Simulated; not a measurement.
Reaction (substitution at a C–B bond): `NB(O)C1C=C1` + H–F → `FC1C=C1` + `NBO`

Calculated with an electronic-structure code (gas phase, PBE0-D4/def2-TZVP geometries, no zero-point term in ΔE). CCSD(T)/CBS is the MP2 limit (def2-TZVPP, def2-QZVPP) plus CCSD(T) − MP2 in def2-TZVPP, frozen cores. This one scheme is used for every species. Functionals use def2-TZVPP. Each species was taken in one conformer, which may not be the lowest.

`NB(O)C1C=C1`:

Cartesian coordinates in Å:
```
N 0.729 -1.677 0.817
B 0.421 -0.334 0.513
O 0.940 0.719 1.230
C -0.540 0.001 -0.672
C -1.391 1.258 -0.652
C -0.392 1.296 -1.450
H 0.344 -2.437 0.286
H 1.336 -1.977 1.560
H 1.523 0.458 1.944
H -0.949 -0.851 -1.226
H -2.244 1.724 -0.190
H 0.224 1.819 -2.161
```

H–F:

```xyz
2

F    -0.098   -0.339   -0.295
H     0.098    0.339    0.295
```

`FC1C=C1`:

Z-matrix (Å, degrees):
```
C
C 1 1.459
C 1 1.459 2 52.9
F 1 1.387 2 118.4 3 105.6
H 1 1.087 2 124.9 3 -110.3
H 2 1.077 1 147.0 3 -177.4
H 3 1.077 1 147.0 2 177.4
```

`NBO`:

Cartesian coordinates in Å:
```
N -0.982 -0.076 0.413
B 0.365 -0.125 0.046
O 0.779 0.604 -1.038
H -1.661 0.473 -0.087
H -1.350 -0.584 1.195
H 1.133 -0.798 0.680
H 1.716 0.505 -1.210
```

| level | ΔE (kJ/mol) | difference from CCSD(T)/CBS |
| --- | --- | --- |
| LDA (SPW92) | 33.3 | -17.4 |
| PBE-D4 | 34.2 | -16.5 |
| revPBE-D4 | 39.7 | -11.0 |
| B97M-V | 30.5 | -20.2 |
| CAM-B3LYP-D4 | 28.6 | -22.1 |
| revPBE | 24.5 | -26.2 |
| r2SCAN | 30.1 | -20.6 |
| r2SCANh | 31.9 | -18.8 |
| CAM-B3LYP | 22.5 | -28.2 |
| RPA@PBE/def2-TZVPP | 41.0 | -9.7 |
| HF/def2-SVP | 14.9 | -35.8 |
| CCSD/def2-SVP | 33.0 | -17.7 |
| MP2/def2-TZVPP | 56.4 | 5.7 |
| CCSD(T)/def2-TZVPP | 47.5 | -3.2 |
| MP2/CBS(def2) | 59.7 | 9.0 |
| CCSD/CBS(def2) | 48.0 | -2.7 |
| CCSD(T)/CBS | 50.7 | 0 |

Largest T1 diagnostic among the species: 0.012.

From PBE to PBE0 (25 % exact exchange), in def2-TZVPP and without D4, ΔE moves by +4.8 kJ/mol. In def2-TZVPP, CCSD(T) changes the Hartree–Fock value by +29.1 kJ/mol (the triples alone add +2.7 kJ/mol) and MP2 changes it by +38.0 kJ/mol.

CCSD(T)/CBS has its own doubt, a few kJ/mol and more with outer-core shells, so smaller differences from it don't rank the levels.

Wall times of runs on species here (2 to 12 atoms): revPBE-D4/def2-TZVPP single point (4 runs), 0.15 to 1.9 s each; CCSD(T)/def2-SVP single point (4 runs), 0.15 to 6.5 s each; CAM-B3LYP-D4/def2-TZVPP single point (4 runs), 0.2 to 2.9 s each; B97M-V/def2-TZVPP single point (4 runs), 0.45 to 7.5 s each; MP2/def2-QZVPP single point (2 runs), 11 to 23 s each; PBE0-D4/def2-TZVP vibrational analysis (4 runs), 1.2 s to 2.5 min each. They ran on 2 to 4 threads of Arm Neoverse V1 or Arm Neoverse V2 (where recorded). Some hosts were shared with other jobs. The program was a development build.
